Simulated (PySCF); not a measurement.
Compound: (Cl2In-mu-OMe)2, C2H6Cl4In2O2.
Bonds: In1–Cl2, In1–Cl3, In1–O4, In1–O9, O4–C5, O4–In6, In6–Cl7, In6–Cl8, In6–O9, O9–C10. Hydrogens: H11, H12, H13 on C5; H14, H15, H16 on C10.

The closed-shell ground state was solved at several levels (PySCF, density fitting, gas phase). The structure is a single PBE0-D3(BJ)/def2-SVP conformer in the gas phase; no vibrational or solvent corrections. Atoms past krypton carry effective core potentials; spin–orbit coupling is left out.

```csv
level,basis functions,HOMO (eV),LUMO (eV),gap (eV),dipole (D)
PBE0/def2-SVPD,306,-9.19,-2.79,6.40,0.88
B3LYP/pcSseg-1 (def2-TZVP on In),294,-8.83,-3.00,5.83,0.97
```

Problem. Estimate the row for PBE0/pcSseg-1 (def2-TZVP on In), a basis of 294 functions; the other rows only guide the guess.

Solution. HOMO -9.15 eV, LUMO -2.75 eV, gap 6.40 eV, dipole 0.98 D.

Problem. How far do the dipole and the HOMO energy spread over the levels?

Solution. The dipole runs from 0.88 to 0.98 D (mean 0.95 D) and the HOMO from -9.19 to -8.83 eV.

Wall times with 16 atoms in the input: B3LYP/pcSseg-1 In:def2-TZVP NMR shielding, 94 s; PBE0/pcSseg-1 In:def2-TZVP NMR shielding, 1.9 min; TDDFT PBE0/def2-SVPD, 15 min. They ran on one thread of Arm Neoverse V1. This isn't a like-for-like benchmark. The hosts were shared, so the times are rough.
